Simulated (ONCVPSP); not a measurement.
**Which change was made? (Np, ONCV)**

ONCVPSP 4.0.1 input, shortened (lines: element, Z, core and valence counts, functional; n l f; lmax; l rc ep ncon nbas qcut; lloc lpopt rc5 dvloc0; l nproj debl; icmod fcfact rcfact), LDA (Perdew-Wang 92), scalar-relativistic:

```
  Np 93.00   13    6  -001012      upf
    1    0    2.00
    2    0    2.00
    2    1    6.00
    3    0    2.00
    3    1    6.00
    3    2   10.00
    4    0    2.00
    4    1    6.00
    4    2   10.00
    4    3   14.00
    5    0    2.00
    5    1    6.00
    5    2   10.00
    5    3    4.00
    6    0    2.00
    6    1    6.00
    6    2    1.00
    7    0    1.50
    7    1    0.50
    3
    0    2.30    0.00    4    7    4.40
    1    3.50    0.00    4    7    3.30
    2    2.85    0.00    4    8    3.30
    3    1.10    0.00    4    8   11.20
    3    5    1.10    0.00
    0    2    0.50
    1    2    3.80
    2    2    3.90
    3    0    0.50
    2    0.50    0.75
```

Cutoffs, loose and tight: the cutoffs (Ha) at which the residual kinetic energy of the hardest occupied pseudo-wave falls to 1 and 0.1 mHa per electron. They do not see the model core or the augmentation charge, which bear on the density cutoff. Test errors are all-electron minus pseudo excitation energies from the reference, over the configurations 5f4 6s2 6p6 6d1 7s2 7p0; 5f4 6s2 6p6 6d1 7s1 7p0; 5f4 6s2 6p6 6d1 7s0 7p0; 5f5 6s2 6p6 6d1 7s0 7p0; variants that change the core or the reference have their own tests. The largest error is taken over the tests solved by every variant that gives reliable tests at all, those not shown here included: 5f4 6s2 6p6 6d1 7s0 7p0; 5f4 6s2 6p6 6d1 7s1 7p0; 5f4 6s2 6p6 6d1 7s2 7p0.

The base gives: outcome: generated; cutoff, loose: 60 Ha; cutoff, tight: 163 Ha; bound ghosts: s, p; GHOST(+) flags above zero: d; largest test error (meV): -11.

Task: After one change the result is: outcome: failed: ERROR pspot: first pseudo wave function has node, program will stop. Which change was it?
A. s: qcut 6.3; p: qcut 4.7; d: qcut 4.7; f: qcut 15.9
B. s: qcut 3.8; p: qcut 2.9; d: qcut 2.9; f: qcut 9.7
C. s: qcut 2.9; p: qcut 2.1; d: qcut 2.1; f: qcut 7.3

Result: C. The others give: s: qcut 6.3; p: qcut 4.7; d: qcut 4.7; f: qcut 15.9 → outcome: generated; cutoff, loose: 78 Ha; cutoff, tight: 94 Ha; bound ghosts: s, p; GHOST(+) flags above zero: d; largest test error (meV): -9.2 | s: qcut 3.8; p: qcut 2.9; d: qcut 2.9; f: qcut 9.7 → outcome: generated; cutoff, loose: 137 Ha; cutoff, tight: 218 Ha; bound ghosts: s, p; GHOST(+) flags above zero: d; largest test error (meV): -16.

Cost: 4 timed runs behind this (1 unconverged or failed) lasted 3 to 8.6 s of wall time each, on one thread (processor not recorded).
